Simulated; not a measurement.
Question: These are the eigenvalues of the occupied orbitals of an atom or ion with whole-number occupations (hartree). Method: scalar-relativistic Kohn-Sham, SCAN, spin-polarised, spherical densities, finite nucleus; meta-GGA in the generalised Kohn-Sham scheme; Fermi nuclear charge, rms radius of each element as measured or else 0.836 A^(1/3) + 0.57 fm; computed with a radial shooting solver on a logarithmic mesh with Libxc functionals.

| orbital | eigenvalue |
|---|---|
| 1s down | -3463.931 |
| 1s up | -3463.930 |
| 2s up | -654.4038 |
| 2s down | -654.3885 |
| 2p up | -563.2712 |
| 2p down | -563.2588 |
| 3s up | -184.9599 |
| 3s down | -184.7336 |
| 3p up | -158.8578 |
| 3p down | -158.6100 |
| 3d up | -133.0247 |
| 3d down | -132.8175 |
| 4s up | -67.49310 |
| 4s down | -67.08780 |
| 4p up | -58.60738 |
| 4p down | -58.22135 |
| 4d up | -48.66096 |
| 4d down | -48.26825 |
| 4f up | -38.05738 |
| 4f down | -37.60821 |

Which element is it, and in what charge state? The configuration may be excited. Open shells, if any, are filled with parallel spins first.

Answer: Z = 84, polonium, charge +29: Po29+ in [Kr] 4d10 4f9. The list shows which subshells hold electrons but not how many an open one holds; the 1s level, -3463.9 hartree, gives Z - s = 83.2 by -(Z - s)^2/2, which with screening and relativity narrows Z to a few neighbours, and the depths of the outer levels then fix element, charge and occupations together.

The calculation behind this needed 0.19 s (wall time) on one thread (processor not recorded).
